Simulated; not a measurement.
Calculated with an electronic-structure code (gas phase, PBE0-D4/def2-TZVP geometries, no zero-point term in ΔE). CCSD(T)/CBS adds triple-zeta CCSD(T) − MP2 to the extrapolated MP2 energy (def2 sets, frozen cores). This one scheme is used for every species. Functionals use def2-TZVPP. def2 core potentials past Kr. For I outer-core shells are correlated without core-valence functions, which leaves a few kJ/mol of doubt a bond.

Consider the cleavage of the Si–B bond: `B[SiH](C)Cl` + HI → `C[SiH](Cl)I` + BH₃.

Problem. Is it downhill or uphill in electronic energy at CCSD(T)/CBS, and by how much? (Best estimate.)

Solution. Computed: Downhill: ΔE = -112.7 kJ/mol.

Problem. What do these levels give: LDA (SPW92), CAM-B3LYP, HF/def2-SVP, SCS-MP2/def2-TZVPP, HF/def2-QZVPP, MP2/CBS(def2)? (An estimate is asked.)

Solution. The program gave: LDA (SPW92) -90.5, CAM-B3LYP -100.8, HF/def2-SVP -106.4, SCS-MP2/def2-TZVPP -115.8, HF/def2-QZVPP -115.3, MP2/CBS(def2) -130.0 kJ/mol.

Problem. What do rigid-rotor, harmonic-oscillator terms from PBE0-D4/def2-TZVP frequencies (298.15 K, 1 bar) make of the CCSD(T)/CBS value? (Estimate.)

Solution. The calculation gave: ΔZPE = +5.1 kJ/mol, ΔH = -108.0 kJ/mol, ΔS = -11 J/(mol·K), ΔG = -104.8 kJ/mol.

Largest T1 diagnostic among the species: 0.010.

The D4 term adds −5.1 kJ/mol with B3LYP and −2.7 kJ/mol with PBE0; it sums over pairs of atoms, weighted by their polarisabilities, and B3LYP, whose exchange is more repulsive, gets the larger term. Leaving LDA and LC-ωPBE aside and taking each functional with its dispersion term where it has one, the values, not all of them listed here, spread over 17.6 kJ/mol, from BHLYP-D4 to B97M-V. LDA lies +4.1 kJ/mol from PBE without D4. From BLYP to BHLYP (50 % exact exchange), in def2-TZVPP and without D4, ΔE moves by −12.3 kJ/mol.

B3LYP here is the variant with VWN-RPA as its local correlation; programs differ in this.

Wall-clock times of runs on species here (2 to 10 atoms): BHLYP-D4/def2-TZVPP single point (4 runs), 0.35 to 4.3 s each on 2 to 4 threads; LC-wPBE/def2-TZVPP single point, 3.6 s on 2 threads; PBE0-D4/def2-TZVP relaxation (4 runs), 2 to 86 s each on 2 to 4 threads; CCSD(T)/def2-TZVPP single point (4 runs), 0.8 s to 1.8 min each on 2 to 4 threads. The processor was Arm Neoverse V2 (where recorded). Some hosts were shared with other jobs. The program was a development build.
